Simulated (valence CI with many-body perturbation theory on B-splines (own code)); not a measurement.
Ladder of approximations for Ds⁴⁴⁺

Computed by valence CI with perturbative core correlation (CI+MBPT): six valence electrons over a frozen Dirac-Fock core [Kr] 4d10 4f14, radial functions for each j: 9 s, 9 p, 8 d, 6 f, 3 g, 1 h, with the one-electron correlation potential Σ1, the two-electron term Σ2, the three-electron term Σ3, Breit, model QED; selected CI, second order for the rest, scaled by the run's own slope (own B-spline code, finite nucleus).

The last digits are not significant, and no measured levels were compared; by estimate large intervals hold to a few tenths of a per cent, small ones and those within an open d or f shell to about a per cent. The list stops below the first excitations out of the core. The start configuration was taken from a lighter ion of the sequence.

Each rung adds one term. CI alone is the Dirac-Coulomb CI over the frozen core; QED comes last and gives the full result, which names the levels. Energies are above (5s^2 5p1/2^2 5p3/2^2) J=2 on the same rung, in cm⁻¹.

Levels are named by their leading jj configuration (3d3/2^4 stands for four electrons in 3d with j = 3/2), which in mixed levels can hold well under half, so a name can repeat and another be missing.

| Level | CI alone | Σ1 | Σ2 | Σ3 | Breit | QED | Full |
| --- | --- | --- | --- | --- | --- | --- | --- |
| (5s^2 5p1/2^2 5p3/2^2) J=0 | 62963 | +28 | -1838 | -290 | +292 | +4 | 61159 |
| (5s^2 5p1/2^2 5p3/2 5d3/2) J=2 | 1304910 | +1382 | +563 | +256 | -1685 | -3899 | 1301530 |
| (5s^2 5p1/2^2 5p3/2 5d3/2) J=0 | 1323360 | +1389 | -113 | +257 | -1329 | -3908 | 1319650 |
| (5s^2 5p1/2^2 5p3/2 5d3/2) J=1 | 1332360 | +1408 | -1030 | +246 | -1658 | -3924 | 1327400 |
| (5s^2 5p1/2^2 5p3/2 5d3/2) J=3 | 1333590 | +1407 | +224 | +97 | -1908 | -3892 | 1329510 |
| (5s^2 5p1/2^2 5p3/2 5d5/2) J=4 | 1632460 | +3033 | +1272 | +297 | -6136 | -3254 | 1627680 |
| (5s^2 5p1/2^2 5p3/2 5d5/2) J=2 | 1667470 | +3086 | -2320 | +405 | -6103 | -3292 | 1659250 |
| (5s^2 5p1/2^2 5p3/2 5d5/2) J=3 | 1742380 | +3116 | -8950 | +250 | -6116 | -3263 | 1727420 |
| (5s^2 5p1/2^2 5p3/2 5d5/2) J=1 | 1765530 | +3124 | -6795 | -78 | -5787 | -3259 | 1752730 |
| (5s^2 5p1/2 5p3/2^3) J=1 | 1876150 | +8825 | +8548 | +444 | -20183 | +82 | 1873860 |
| (5s^2 5p1/2 5p3/2^3) J=2 | 1904870 | +8822 | +7718 | +228 | -20257 | +80 | 1901460 |
| (5s^2 5p1/2^2 5d3/2^2) J=2 | 2632260 | +2774 | +386 | +413 | -3433 | -7834 | 2624570 |
| (5s^2 5p1/2^2 5d3/2^2) J=0 | 2694480 | +2810 | -1696 | +112 | -3048 | -7824 | 2684830 |
| (5s 5p1/2^2 5p3/2^3) J=2 | 2773650 | +8152 | +5832 | +661 | -9262 | -12353 | 2766680 |

The middle columns are the shifts that each term adds.

(1) How does the ionisation energy move along the ladder, and which term matters most?

Answers

(1) CI alone 1797.8, + Σ1 1800.1, + Σ2 1801.6, + Σ3 1801.2, + Breit 1799.6, + QED 1799.3 eV. The largest step is Σ1, 2.3 eV.

Timing: the run behind this took 7.2 min (wall time) on one thread of Intel Xeon at 2.3 GHz. The host was shared with other jobs.
